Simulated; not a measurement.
Reactions of `C[Si](N)(N)N`.

Isolated molecules relaxed with PBE0-D4/def2-TZVP; ΔE leaves out vibrations. CCSD(T)/CBS adds triple-zeta CCSD(T) − MP2 to the extrapolated MP2 energy (def2 sets, frozen cores). This one scheme is used for every species, atoms too. Open shells (•) are unrestricted, without spin–orbit coupling. Spin–orbit coupling would lower the free atoms: a little for C, Si. One conformer a species, not always the lowest.

(1) Order these by ΔE at CCSD(T)/CBS, lowest first. (Estimate.)
A. `C[Si](N)(N)N` + `CC(N)S` → `N[Si](N)(N)N` + `CC(C)S`
B. `C[Si](N)(N)N` + H–F → `N[Si](N)(N)F` + CH₄
C. `C[Si](N)(N)N` → `NN` + `C[Si]N`
D. `C[Si](N)(N)N` → CH₃NH₂ + `N[Si]N`
E. `C[Si](N)(N)N` → C• + 9 H• + 3 N• + Si•
F. `C[Si](N)(N)N` + `N[Si](O)(F)F` → `CO[Si](N)(F)F` + `N[SiH](N)N`
G. `C[Si](N)(N)N` + `N=C([SiH3])[SiH3]` → `C[Si](N)(N)[SiH3]` + `N=C(N)[SiH3]`

Largest T1 diagnostic: 0.014, for `N=C(N)[SiH3]`.

## Answers

(1) B (-1.69 eV), A (-0.98 eV), G (+0.78 eV), F (+1.06 eV), D (+2.90 eV), C (+4.91 eV), E (+53.11 eV).

Wall times of runs on species here: PBE0-D4/def2-TZVP vibrational analysis (16 runs), 1.2 s to 4.4 min each. They ran on 2 to 4 threads of various Arm Neoverse and Intel Xeon processors (where recorded). Some shared hosts; development build.
